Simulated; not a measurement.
Someone proposes this structure and relaxes it. LaCl3 (intended: SMILES [Cl][La]([Cl])[Cl]), all coordinates scaled by 0.88.

```xyz
4

La     0.2616    -0.2715    -0.8575
Cl    -1.6247    -0.8382     0.1107
Cl    -0.0117     1.8158    -0.2376
Cl     1.3748    -0.7061     0.9844
```
Charge 0, spin multiplicity 1.

Level of theory: PBE0/def2-TZVP with def2 ECPs, restricted as run.

After 10 energy evaluations the energy has fallen by 113.3 kcal/mol and the intended bonds are there. The end point (C3v): minimum.

Final geometry:
```xyz
4

La     0.0835    -0.0867    -0.2737
Cl    -2.2168    -1.2942    -0.1578
Cl     0.0803     2.4860    -0.6539
Cl     2.0530    -1.1051     1.0854
```

Spin–orbit coupling is left out, which matters for heavy atoms. Bonds are judged by distance (1.2 times the sum of covalent radii, 1.32 for bridging hydrogen, 1.5 where pieces are held stiffly; atoms across a flat four-ring of two O, N, S or halogen bridges, and doubly bridged s-block atoms, are not joined).
